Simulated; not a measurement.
A set of 12 reactions (substitution), with CCSD(T)/CBS values in kJ/mol:

```csv
reaction,ΔE
`C[CH2][Al]([SH])[O]C` + `COC(=O)O` → `CCOC(=O)OC` + `C[O][AlH][SH]`,62.0
`[SiH3]C1=CC1Cl` + H–F → `FC1=CC1Cl` + SiH₄,129.1
`CC(C)CN` + NH₃ → `CC(N)CN` + CH₄,19.2
`OC[Se]CF` + `[SiH3][SeH]` → `FC[Se][SiH3]` + `OC[SeH]`,15.9
`C[SiH2]C(O)F` + `[NH2][W](=[O])([OH])=[S]` → `C[O][W]([NH2])(=[O])=[S]` + `OC(F)[SiH3]`,89.9
`FC(F)(F)[SiH2]Cl` + H₂Te → `FC(F)(F)[TeH]` + `[SiH3]Cl`,27.0
`COB(O)OC` + `C[Se][SiH2]O` → `CO[SiH2][Se]C` + `COB(O)O`,-5.8
`OB(F)CF` + `N=C=O` → `O=C=NCF` + `OBF`,52.2
`BN(C)[SiH2]Cl` + `[OH][Al]([Cl])[Cl]` → `C[O][Al]([Cl])[Cl]` + `BN[SiH2]Cl`,28.6
`[SiH3]C1=CC1Cl` + HCl → `ClC1=CC1Cl` + SiH₄,89.2
`BC(F)OC#C` + `O=CO` → `BC(F)OC=O` + `C#CO`,0.6
`C[O][AlH][CH2]F` + `[SiH3][SeH]` → `FC[Se][SiH3]` + `C[O][AlH2]`,22.7
```

Computed with an electronic-structure code on PBE0-D4/def2-TZVP structures; ΔE is electronic, products minus reactants. CCSD(T)/CBS is the MP2 limit (def2-TZVPP, def2-QZVPP) plus CCSD(T) − MP2 in def2-TZVPP, frozen cores. This one scheme is used for every species. Functionals use def2-TZVPP. B3LYP here is the variant with VWN-RPA as its local correlation; programs differ in this. def2 core potentials past Kr. For Se, Te, W outer-core shells are correlated without core-valence functions, which leaves a few kJ/mol of doubt a bond. Scalar relativity is left out up to krypton. Each species was taken in one conformer, which may not be the lowest.

(1) Give the mean, mean absolute and largest difference (level minus CCSD(T)/CBS, kJ/mol) for: PBE-D4, r2SCAN-D4, PBE0-D4, B3LYP-D4, ωB97M-V, B2PLYP, PBE0, B3LYP, SCS-MP2/def2-TZVPP, CCSD(T)/def2-TZVPP, HF/def2-QZVPP, MP2/def2-QZVPP, MP2/CBS(def2), CCSD/CBS(def2). (Best estimate.)

The largest T1 diagnostic in the set is 0.022, for `[NH2][W](=[O])([OH])=[S]` (customary mark 0.02).

CCSD(T)/CBS is a level of theory with its own doubt, and the functionals carry their triple-zeta basis error, so these figures describe this set and don't rank the functionals.

Results:

(1) The calculation gave: 
```tsv
level	mean	mean absolute	largest
PBE-D4	-5.0	5.4	-25.1
r2SCAN-D4	-3.4	3.8	-21.3
PBE0-D4	-3.0	3.7	-17.3
B3LYP-D4	-4.7	5.0	-18.4
ωB97M-V	-2.0	3.2	-16.8
B2PLYP	-3.8	4.5	-16.4
PBE0	-3.7	4.4	-22.4
B3LYP	-5.8	6.9	-27.4
SCS-MP2/def2-TZVPP	-2.7	3.2	-7.8
CCSD(T)/def2-TZVPP	-2.0	2.7	-8.7
HF/def2-QZVPP	-5.9	8.8	-21.4
MP2/def2-QZVPP	1.2	3.0	9.5
MP2/CBS(def2)	2.0	3.5	13.1
CCSD/CBS(def2)	0.4	1.0	-2.7
```

Wall times of runs on species here (2 to 16 atoms): PBE-D4/def2-TZVPP single point (44 runs), 0.2 to 8 s each on 2 to 4 threads, plus one NVIDIA H100 GPU for 4 of the runs; r2SCAN-D4/def2-TZVPP single point (44 runs), 0.5 to 8 s each on 2 to 4 threads, plus one NVIDIA H100 GPU for 4 of the runs; MP2/def2-QZVPP single point (33 runs), 4.3 to 40 s each on 2 to 4 threads, plus one NVIDIA H100 GPU for 4 of the runs; PBE0-D4/def2-TZVP vibrational analysis (33 runs), 1.2 s to 4.1 min each on 2 to 4 threads, plus one NVIDIA H100 GPU for one of the runs. They ran on various AMD EPYC, Arm Neoverse and Intel Xeon processors (where recorded). Some hosts and some GPUs were shared, so the times are rough. The program was a development build.
